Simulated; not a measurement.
Computed order of ionisation of oganesson. At each step one electron was removed from each of the four highest sub-shells of the ion before, moves of one valence electron (up to charge 6) and the configuration listed by NIST were tried, and the lowest configuration was kept. Method: scalar-relativistic Kohn-Sham, PBE, spin-polarised, spherical densities, finite nucleus; Fermi nuclear charge, rms radius of each element as measured or else 0.836 A^(1/3) + 0.57 fm; computed with a radial shooting solver on a logarithmic mesh with Libxc functionals. Open shells are filled with parallel spins first.

species  lowest configuration found  margin to the next tried (eV)  IE (eV)
Og           [Rn] 5f14 6d10 7s2 7p6                              -   10.687
Og+          [Rn] 5f14 6d10 7s2 7p5                         21.731   18.264
Og2+         [Rn] 5f14 6d10 7s2 7p4                         22.781   26.350
Og3+         [Rn] 5f14 6d10 7s2 7p3                         23.934   37.367
Og4+         [Rn] 5f14 6d10 7s2 7p2                         22.631   46.628
Og5+         [Rn] 5f14 6d10 7s2 7p1                         24.319   56.137
Og6+             [Rn] 5f14 6d10 7s2                         26.212   94.168
Og7+             [Rn] 5f14 6d10 7s1                         12.991   108.03
Og8+                 [Rn] 5f14 6d10                         13.586   137.06
Og9+                  [Rn] 5f14 6d9                         79.461   154.33
Og10+                 [Rn] 5f14 6d8                         80.830   171.94
Og11+                 [Rn] 5f14 6d7                         82.243   189.85
Og12+                 [Rn] 5f14 6d6                         83.695   208.03
Og13+                 [Rn] 5f14 6d5                         85.177   232.16

Open shells are spherical and high-spin; term and fine-structure splittings are not resolved. Spin-orbit splitting is averaged out at the scalar-relativistic level.

Cost: 15 timed runs behind this took 0.44 to 6.3 s of wall time each (median 0.58 s), on one thread (processor not recorded).
